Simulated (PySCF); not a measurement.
Z-matrix (Å, degrees):
```
B
H 1 1.1902
H 1 1.1961 2 123.55
Ge 1 1.9946 2 120.48 3 180.00
H 4 1.5565 1 123.19 2 -180.00
```
Charge 0, spin multiplicity 3.

Q: What total energy, dipole moment and highest occupied spin orbital does PBE0-D3(BJ)/def2-TZVP run with PySCF 2.14.0 give?

A: 
```
Quantity                              Result
-----------------------------  -------------
total energy                   -2103.2641 Ha
dipole moment                         0.72 D
highest occupied spin orbital       -6.39 eV
```
